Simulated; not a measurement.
Values are calculated unless marked as measured or tabulated.
Sg3+, 103 electrons, occupied as [Rn] 5f14 6d2.5 7s0.5 (fractional occupations, a model configuration).

Level of theory: Dirac Kohn-Sham, PBEsol, spin-unpolarised, spherical densities, point nucleus; open shells are shared between the two j in proportion to 2j + 1 (a radial shooting solver on a logarithmic mesh with Libxc functionals).

Energy parts (eV):
| part | energy |
|---|---|
| total | -1110685.38 |
| kinetic | 1519144.48 |
| electron-nucleus | -3013036.60 |
| Hartree | 400077.15 |
| exchange-correlation | -16870.42 |

Orbitals (lengths in bohr, moments of r in powers of bohr; <r^-3> diverges for s and p1/2):
orbital	occ.	eigenvalue (eV)	<r^-3>	<r^4>
1s1/2	2	-165918.3	-	8.686e-08
2s1/2	2	-32855.06	-	0.00001086
2p1/2	2	-31783.81	-	5.911e-06
2p3/2	4	-23791.50	59860	0.00001510
3s1/2	2	-8674.463	-	0.0003888
3p1/2	2	-8195.764	-	0.0003213
3p3/2	4	-6286.948	15840	0.0006326
3d3/2	4	-5589.140	2858	0.0003855
3d5/2	6	-5242.493	1994	0.0004609
4s1/2	2	-2412.857	-	0.007425
4p1/2	2	-2190.349	-	0.007316
4p3/2	4	-1658.706	4512	0.01320
4d3/2	4	-1325.322	788.0	0.01281
4d5/2	6	-1235.085	531.5	0.01485
4f5/2	6	-796.0141	141.6	0.01286
4f7/2	8	-770.1189	129.6	0.01378
5s1/2	2	-607.0732	-	0.1138
5p1/2	2	-512.5213	-	0.1285
5p3/2	4	-367.2836	1223	0.2346
5d3/2	4	-233.4327	187.9	0.3353
5d5/2	6	-212.4287	123.9	0.3959
6s1/2	2	-119.5128	-	2.395
6p1/2	2	-89.0586	-	3.511
6p3/2	4	-63.4393	200.9	7.560
5f5/2	6	-60.1739	21.21	1.340
5f7/2	8	-56.4623	18.90	1.512
6d3/2	1	-30.9742	17.88	27.11
7s1/2	0.5	-30.3701	-	71.71
6d5/2	1.5	-29.0338	11.30	33.22

The highest occupied level is 6d5/2 at -29.034 eV. Summed over all electrons, <r^2> = 52.71 bohr^2, which gives a Langevin (diamagnetic) susceptibility term of -41.7 x 10^-6 cm^3/mol.

The run behind this needed 0.34 s of wall time on one thread (processor not recorded).
